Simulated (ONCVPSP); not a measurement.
# cadmium (Cd): ONCV pseudisation with PBE, fully relativistic reference atom.

Input for ONCVPSP 4.0.1:

```
# ATOM AND REFERENCE CONFIGURATION
# atsym  z   nc   nv     iexc    psfile
  Cd 48.00    6    4        4      upf
#
#   n    l    f
    1    0    2.00
    2    0    2.00
    2    1    6.00
    3    0    2.00
    3    1    6.00
    3    2   10.00
    4    0    2.00
    4    1    6.00
    4    2   10.00
    5    0    2.00
#
# PSEUDOPOTENTIAL AND OPTIMIZATION
# lmax
    2
#
#   l,   rc,      ep,       ncon, nbas, qcut
    0    1.30    0.00    4    7    7.80
    1    1.00    0.00    4    7    6.70
    2    1.00    0.00    4    8    8.00
#
# LOCAL POTENTIAL
# lloc, lpopt,  rc(5),   dvloc0
    2    5    1.00    0.00
#
# VANDERBILT-KLEINMAN-BYLANDER PROJECTORs
# l, nproj, debl
    0    2    3.90
    1    2    0.90
    2    0    2.40
#
# MODEL CORE CHARGE
# icmod, fcfact, rcfact
    3    2.50    1.35
#
# LOG DERIVATIVE ANALYSIS
# epsh1, epsh2, depsh
   -5.00    5.00    0.04
#
# OUTPUT GRID
# rlmax, drl
    6.00    0.01
#
# TEST CONFIGURATIONS
# ncnf
    4
# nvcnf
#   n    l    f
    4
    4    0    2.00
    4    1    6.00
    4    2   10.00
    5    0    1.00
#
    4
    4    0    2.00
    4    1    6.00
    4    2   10.00
    5    0    0.00
#
    4
    4    0    2.00
    4    1    6.00
    4    2    9.00
    5    0    0.00
#
    4
    4    0    1.00
    4    1    6.00
    4    2   10.00
    5    0    2.00
#
```

Command:

```bash
oncvpspr.x < Cd.dat > Cd.out
```

The program printed (shortened: citation, most of the input echo, consistency checks and plot data are left out):

```
ONCVPSP  (Optimized Norm-Conservinng Vanderbilt PSeudopotential)
relativistic version 4.0.1

#   n    l    f        energy (Ha)
    1    0    2.00    -9.7420882D+02
    2    0    2.00    -1.4459282D+02
    2    1    6.00    -1.2753081D+02    -1.3460371D+02
    3    0    2.00    -2.6950629D+01
    3    1    6.00    -2.1685361D+01    -2.2948507D+01
    3    2   10.00    -1.4348961D+01    -1.4605626D+01
    4    0    2.00    -3.8899322D+00
    4    1    6.00    -2.3934555D+00    -2.6074515D+00
    4    2   10.00    -4.2099820D-01    -4.4659125D-01
    5    0    2.00    -2.0799832D-01

Reference configufation results
  iterations    25
  all-electron total energy (Ha)   -5.59603519D+03

Begin loop to  construct optimized pseudo wave functions
and semi-local pseudopoentials for all angular momenta

Calculating optimized projector #   1

 for l=   0

    Fraction of norm inside rc  0.911355
    Optimizing pswf for qcut=   7.81 a_B^-1,  ecut=  30.51 Ha
    Residual kinetic energy error=  4.12D-04 Ha

    Energy error per electron        Cutoff
         Ha          eV             Ha
         0.01000     0.27211       22.33
         0.00100     0.02721       28.20
         0.00010     0.00272       63.66
         0.00001     0.00027       82.81

Calculating optimized projector #   2

 for l=   0

    Fraction of norm inside rc  0.038103
    Optimizing pswf for qcut=   7.81 a_B^-1,  ecut=  30.51 Ha
    Residual kinetic energy error=  1.74D-04 Ha

    Energy error per electron        Cutoff
         Ha          eV             Ha
         0.01000     0.27211       17.29
         0.00100     0.02721       25.52
         0.00010     0.00272       33.03
         0.00001     0.00027       79.74

WARNING wellstate: negative energy specified for n= 5 l=  1
WARNING scattering state with energy  0.25000000
WARNING will be used for the first projector

   Wellstate for l =  1  n =  5 kap= -2
     eigenvalue =   0.2500
     asymptotic potential =   0.7500
     half-point radius =  3.4656

Calculating optimized projector #   1

 for l=   1

    Fraction of norm inside rc  0.577332
    Optimizing pswf for qcut=   6.69 a_B^-1,  ecut=  22.39 Ha
    Residual kinetic energy error=  2.92D-02 Ha

    Energy error per electron        Cutoff
         Ha          eV             Ha
         0.01000     0.27211       57.31
         0.00100     0.02721      133.25
         0.00010     0.00272      155.93
         0.00001     0.00027      214.91

Calculating optimized projector #   2

 for l=   1

    Fraction of norm inside rc  0.047555
    Optimizing pswf for qcut=   6.69 a_B^-1,  ecut=  22.39 Ha
    Residual kinetic energy error=  4.04D-03 Ha

    Energy error per electron        Cutoff
         Ha          eV             Ha
         0.01000     0.27211       12.84
         0.00100     0.02721       39.71
         0.00010     0.00272      162.01
         0.00001     0.00027      208.64

   Wellstate for l =  1  n =  5 kap=  1
     eigenvalue =  -1.7075

Calculating optimized projector #   1

 for l=   1

    Fraction of norm inside rc  0.614578
    Optimizing pswf for qcut=   6.69 a_B^-1,  ecut=  22.39 Ha
    Residual kinetic energy error=  2.57D-02 Ha

    Energy error per electron        Cutoff
         Ha          eV             Ha
         0.01000     0.27211       57.01
         0.00100     0.02721      133.93
         0.00010     0.00272      156.80
         0.00001     0.00027      217.35

Calculating optimized projector #   2

 for l=   1

    Fraction of norm inside rc  0.047069
    Optimizing pswf for qcut=   6.69 a_B^-1,  ecut=  22.39 Ha
    Residual kinetic energy error=  3.44D-03 Ha

    Energy error per electron        Cutoff
         Ha          eV             Ha
         0.01000     0.27211       13.58
         0.00100     0.02721       37.28
         0.00010     0.00272      125.60
         0.00001     0.00027      205.55

Calculating optimized projector #   1

 for l=   2

    Fraction of norm inside rc  0.342206
    Optimizing pswf for qcut=   7.99 a_B^-1,  ecut=  31.91 Ha
    Residual kinetic energy error=  4.87D-03 Ha

    Energy error per electron        Cutoff
         Ha          eV             Ha
         0.01000     0.27211       29.00
         0.00100     0.02721       56.11
         0.00010     0.00272      210.45
         0.00001     0.00027      245.96

Calculating optimized projector #   1

 for l=   2

    Fraction of norm inside rc  0.354140
    Optimizing pswf for qcut=   7.99 a_B^-1,  ecut=  31.91 Ha
    Residual kinetic energy error=  5.59D-03 Ha

    Energy error per electron        Cutoff
         Ha          eV             Ha
         0.01000     0.27211       29.52
         0.00100     0.02721       60.79
         0.00010     0.00272      212.19
         0.00001     0.00027      246.96

Construct Vanderbilt / Kleinmman-Bylander projectors

B matrix Hermiticity error, ll=  0  kap= -1
   1   2    5.0121D-04

  Orthonormal projector coefficients  1.3037E+01  3.6142E+00

B matrix Hermiticity error, ll=  1  kap= -2
   1   2    3.9391D-04

  Orthonormal projector coefficients  5.6249E+01  6.6028E+00

B matrix Hermiticity error, ll=  1  kap=  1
   1   2    4.3955D-04

  Orthonormal projector coefficients  9.4590E+01  6.3895E+00

 Orthonormal scalar projector coefficients, l =  1
  6.8478E+01  6.6984E+00  3.7871E-01  6.0928E-03

 Orthonormal spin-orbit projector coefficients, l =  1
 -2.8169E+01  2.5861E+00  3.3705E-01 -1.7242E-01

 Orthonormal scalar projector coefficients, l =  2

 Orthonormal spin-orbit projector coefficients, l =  2

Model core correction analysis
  based on d2Exc/dn_idn_j

d2excae - all-electron derivatives

   -2.631482D-02   -2.350036D-02   -1.541959D-02   -1.397869D-03
   -2.350042D-02   -2.186422D-02   -1.561884D-02   -1.671068D-03
   -1.541968D-02   -1.561888D-02   -1.465834D-02   -5.352439D-03
   -1.397848D-03   -1.670985D-03   -5.351916D-03   -2.328529D-02

d2excps - pseudofunction derivatives with no core correction

   -4.157495D-02   -3.402303D-02   -2.171419D-02   -2.411851D-03
   -3.402396D-02   -3.151113D-02   -2.240752D-02   -2.356137D-03
   -2.171462D-02   -2.240766D-02   -2.060996D-02   -6.760108D-03
   -2.411741D-03   -2.355937D-03   -6.759068D-03   -2.736164D-02

rms 2nd derivative error    6.972368E-03

rmatch, rhocmatch    0.5881   29.5688

Teter function model core charge with specified parameters

d2excps - pseudofunction derivatives with core correction

   -3.317341D-02   -3.008479D-02   -2.028750D-02   -1.753756D-03
   -3.008484D-02   -2.908647D-02   -2.137336D-02   -2.059556D-03
   -2.028764D-02   -2.137347D-02   -2.009194D-02   -6.658543D-03
   -1.753683D-03   -2.059340D-03   -6.657502D-03   -2.731003D-02

rms 2nd derivative error    4.671871E-03

Pseudoatom total energy -167.872168

Diagnostic tests using Vanderbilt-Kleinman-Bylander pseudopotentials
  relativistic with J = L +/- 1/2 projectors

   l  kap   rcore       rmatch      e in        delta e    norm test   slope test

   0  -1   1.3030676   1.3426315  -3.8899322   0.0000028   1.0002287   1.0002259
   0  -1   1.3030676   1.3426315  -0.2079983   0.0000092   1.0000757   1.0000620

   1  -2   1.0015111   1.0319192  -2.3934555  -0.0000729   1.0002049   1.0003061
   1   1   1.0015111   1.0319192  -2.6074515   0.0000230   1.0002133   1.0002364
   1  -2   1.0015111   1.0319192   0.2500000   0.0000385   1.0005318   1.0005318
   1   1   1.0015111   1.0319192   0.2266419   0.0000700   1.0005738   1.0005738

   2  -3   1.0015111   1.0319192  -0.4209982  -0.0100755   0.9971269   0.9084417
   2   2   1.0015111   1.0319192  -0.4465912   0.0155175   1.0042133   1.1386960

Diagnostic tests using Vanderbilt-Kleinman-Bylander pseudopotentials
  relativistic with scalar and spin-orbit non-local projectors

   l  kap   rcore       rmatch      e in        delta e    norm test   slope test

   0  -1   1.3030676   1.3426315  -3.8899322   0.0000028   1.0002287   1.0002259
   0  -1   1.3030676   1.3426315  -0.2079983   0.0000092   1.0000757   1.0000620

   1  -2   1.0015111   1.0319192  -2.3934555  -0.0019468   1.0002053   0.9989042
   1   1   1.0015111   1.0319192  -2.6074515  -0.0019417   1.0002333   0.9990692
   1  -2   1.0015111   1.0319192   0.2500000  -0.0029480   1.0004797   1.0004797
   1   1   1.0015111   1.0319192   0.2266419  -0.0027949   1.0004990   1.0004990

   2  -3   1.0015111   1.0319192  -0.4209982  -0.0100755   0.9971269   0.9084417
   2   2   1.0015111   1.0319192  -0.4465912   0.0155175   1.0042133   1.1386960

Ghost test for J = L + 1/2

 Testing for bound ghosts
   n   l    E NL Schr. Eq   E Basis Diag.   E Cutoff

   1   0       -3.889929       -3.886926    111.84
   2   0       -0.207989       -0.058676    111.84

   2   1       -2.393528       -2.391940    221.34

 Testing for highly-localized positive-energy ghosts
       l    <radius>/rc     E Basis Diag.   E Cutoff

       1        0.947550      211.205140    221.34  WARNING - GHOST(+)

Ghost test for J = L - 1/2

 Testing for bound ghosts
   n   l    E NL Schr. Eq   E Basis Diag.   E Cutoff

   1   0       -3.889929       -3.886926    111.84
   2   0       -0.207989       -0.058676    111.84

   2   1       -2.607428       -2.606348    221.34

 Testing for highly-localized positive-energy ghosts
       l    <radius>/rc     E Basis Diag.   E Cutoff

       1        0.474493      222.912006    221.34  WARNING - GHOST(+)

Test configuration 0

   n   l kap    f        eae           eps        diff
   1   0  -1  2.0000 -974.20882405
   2   0  -1  2.0000 -144.59282382
   2   1  -2  4.0000 -127.53081208
   2   1   1  2.0000 -134.60371189
   3   0  -1  2.0000  -26.95062876
   3   1  -2  4.0000  -21.68536114
   3   1   1  2.0000  -22.94850749
   3   2  -3  6.0000  -14.34896071
   3   2   2  4.0000  -14.60562589
   4   0  -1  2.0000   -3.88993220   -3.88992944    2.76E-06
   4   1  -2  4.0000   -2.39345547   -2.39352833   -7.29E-05
   4   1   1  2.0000   -2.60745147   -2.60742845    2.30E-05
   4   2  -3  6.0000   -0.42099820   -0.43107373   -1.01E-02
   4   2   2  4.0000   -0.44659125   -0.43107373    1.55E-02
   5   0  -1  2.0000   -0.20799832   -0.20798910    9.21E-06

    Total energies and differences
      AE_ref= -5.59603519E+03  AE_tst= -5.59603519E+03  dif=  0.00E+00
      PS_ref= -1.67872168E+02  PS_tst= -1.67872168E+02  dif= -1.99E-13
      PSP excitation error=  1.99E-13

Test configuration 1

   n   l kap    f        eae           eps        diff
   1   0  -1  2.0000 -974.53405493
   2   0  -1  2.0000 -144.91440979
   2   1  -2  4.0000 -127.85256530
   2   1   1  2.0000 -134.92555563
   3   0  -1  2.0000  -27.27308580
   3   1  -2  4.0000  -22.00781539
   3   1   1  2.0000  -23.27094463
   3   2  -3  6.0000  -14.67113897
   3   2   2  4.0000  -14.92779239
   4   0  -1  2.0000   -4.21459601   -4.21501736   -4.21E-04
   4   1  -2  4.0000   -2.71877833   -2.71899515   -2.17E-04
   4   1   1  2.0000   -2.93255968   -2.93274164   -1.82E-04
   4   2  -3  6.0000   -0.74334927   -0.75354982   -1.02E-02
   4   2   2  4.0000   -0.76925160   -0.75354983    1.57E-02
   5   0  -1  1.0000   -0.47984069   -0.47986738   -2.67E-05

    Total energies and differences
      AE_ref= -5.59603519E+03  AE_tst= -5.59569438E+03  dif=  3.41E-01
      PS_ref= -1.67872168E+02  PS_tst= -1.67531351E+02  dif=  3.41E-01
      PSP excitation error= -4.75E-06

Test configuration 2

   n   l kap    f        eae           eps        diff
   1   0  -1  2.0000 -974.90684178
   2   0  -1  2.0000 -145.28172221
   2   1  -2  4.0000 -128.22013374
   2   1   1  2.0000 -135.29326254
   3   0  -1  2.0000  -27.64129626
   3   1  -2  4.0000  -22.37601535
   3   1   1  2.0000  -23.63913895
   3   2  -3  6.0000  -15.03898025
   3   2   2  4.0000  -15.29562265
   4   0  -1  2.0000   -4.58459197   -4.58571702   -1.13E-03
   4   1  -2  4.0000   -3.08912345   -3.08958117   -4.58E-04
   4   1   1  2.0000   -3.30279154   -3.30330850   -5.17E-04
   4   2  -3  6.0000   -1.10811152   -1.11850642   -1.04E-02
   4   2   2  4.0000   -1.13445633   -1.11850641    1.59E-02
   5   0  -1  0.0000   -0.78315271   -0.78315271    0.00E+00

    Total energies and differences
      AE_ref= -5.59603519E+03  AE_tst= -5.59506497E+03  dif=  9.70E-01
      PS_ref= -1.67872168E+02  PS_tst= -1.66901878E+02  dif=  9.70E-01
      PSP excitation error= -7.31E-05

Test configuration 3

   n   l kap    f        eae           eps        diff
   1   0  -1  2.0000 -975.54099790
   2   0  -1  2.0000 -145.92178153
   2   1  -2  4.0000 -128.85993843
   2   1   1  2.0000 -135.93294178
   3   0  -1  2.0000  -28.27537220
   3   1  -2  4.0000  -23.01002302
   3   1   1  2.0000  -24.27340398
   3   2  -3  6.0000  -15.67407745
   3   2   2  4.0000  -15.93081481
   4   0  -1  2.0000   -5.19488067   -5.19583772   -9.57E-04
   4   1  -2  4.0000   -3.68938648   -3.68959031   -2.04E-04
   4   1   1  2.0000   -3.90637402   -3.90656902   -1.95E-04
   4   2  -3  5.4000   -1.67221200   -1.68329792   -1.11E-02
   4   2   2  3.6000   -1.70062501   -1.68329792    1.73E-02
   5   0  -1  0.0000   -1.18534456   -1.18534456    0.00E+00

    Total energies and differences
      AE_ref= -5.59603519E+03  AE_tst= -5.59366824E+03  dif=  2.37E+00
      PS_ref= -1.67872168E+02  PS_tst= -1.65505341E+02  dif=  2.37E+00
      PSP excitation error=  1.19E-04

Test configuration 4

   n   l kap    f        eae           eps        diff
   1   0  -1  2.0000 -974.91382217
   2   0  -1  2.0000 -145.25304196
   2   1  -2  4.0000 -128.19330741
   2   1   1  2.0000 -135.26742389
   3   0  -1  2.0000  -27.60353951
   3   1  -2  4.0000  -22.33794559
   3   1   1  2.0000  -23.60180180
   3   2  -3  6.0000  -15.00053454
   3   2   2  4.0000  -15.25736897
   4   0  -1  1.0000   -4.46636985   -4.47564400   -9.27E-03
   4   1  -2  4.0000   -2.95357988   -2.95599412   -2.41E-03
   4   1   1  2.0000   -3.17317519   -3.17639186   -3.22E-03
   4   2  -3  6.0000   -0.93230610   -0.94310535   -1.08E-02
   4   2   2  4.0000   -0.96075163   -0.94310536    1.76E-02
   5   0  -1  2.0000   -0.54005062   -0.54055990   -5.09E-04

    Total energies and differences
      AE_ref= -5.59603519E+03  AE_tst= -5.59186451E+03  dif=  4.17E+00
      PS_ref= -1.67872168E+02  PS_tst= -1.63696953E+02  dif=  4.18E+00
      PSP excitation error= -4.53E-03
```

The run took about 5.3 s on one core of a shared server CPU.
